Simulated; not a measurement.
`[OH][Al]([F])[ZnH]` + H₂Se → `[OH][Al]([F])[SeH]` + `[ZnH2]` at 298.15 K and 1 bar (cleavage of the Al–Zn bond).

Isolated molecules relaxed with PBE0-D4/def2-TZVP; ΔE leaves out vibrations. CCSD(T)/CBS is the MP2 limit (def2-TZVPP, def2-QZVPP) plus CCSD(T) − MP2 in def2-TZVPP, frozen cores. For Se outer-core shells are correlated without core-valence functions, which leaves a few kJ/mol of doubt a bond. Scalar relativity is left out up to krypton. Each species was taken in one conformer, which may not be the lowest.

```csv
species,CCSD(T)/CBS energy (Eh),H − E (kJ/mol),S (J/(mol·K))
`[OH][Al]([F])[ZnH]`,-2196.69547,79.3,339.7
H₂Se,-2401.89790,45.8,219.1
`[OH][Al]([F])[SeH]`,-2819.07650,83.7,337.6
`[ZnH2]`,-1779.54550,39.9,200.9
```

H − E and S are ideal-gas, rigid-rotor, harmonic terms from PBE0-D4/def2-TZVP, for one conformer and one mirror image of each species. 1 Eh = 2625.50 kJ/mol, R = 8.31446 J/(mol·K).

Q: By hand: ΔE, ΔH, ΔS and ΔG.

A: ΔE = (-2819.07650) + (-1779.54550) − (-2196.69547) − (-2401.89790) = -0.02863 Eh = -75.2 kJ/mol. Δ(H − E) = 83.7 + 39.9 − 79.3 − 45.8 = -1.5, so ΔH = -76.7 kJ/mol. ΔS = 337.6 + 200.9 − 339.7 − 219.1 = -20.3 J/(mol·K). ΔG = -76.7 − 298.15 × (-20.3)/1000 = -70.6 kJ/mol.

Q: By hand: the equilibrium constant, and the temperature at which ΔG would vanish if ΔH and ΔS stayed fixed.

A: log₁₀ K = −ΔG/(RT ln 10) = 12.4. ΔG = 0 at ΔH/ΔS = 3778 K, far beyond where these terms or the molecules hold.

ΔH outweighs TΔS. A doubt of 5 kJ/mol in ΔE shifts log₁₀ K by 0.9 here. Other conformers and mirror images would add mixing entropy, several J/(mol·K) or more a flexible species. These are equilibria of isolated gas molecules and say nothing of rates. Largest T1 diagnostic: 0.016 (customary marks: 0.02 for closed shells, 0.045 for open ones).

Wall-clock times of runs on species here (3 to 6 atoms): PBE0-D4/def2-TZVPP single point (4 runs), 0.56 to 5.5 s each; CCSD(T)/def2-QZVPP single point, 7.5 s; PBE0-D4/def2-TZVP relaxation (4 runs), 3.4 to 62 s each; MP2/def2-QZVPP single point, 29 s; PBE0-D4/def2-TZVP vibrational analysis (4 runs), 4.5 s to 2.8 min each; CCSD(T)/def2-TZVPP single point (2 runs), 1.4 s to 2.3 min each. They ran on 2 threads of various AMD EPYC and Arm Neoverse processors (where recorded). Some hosts were shared, and the program was a development build.
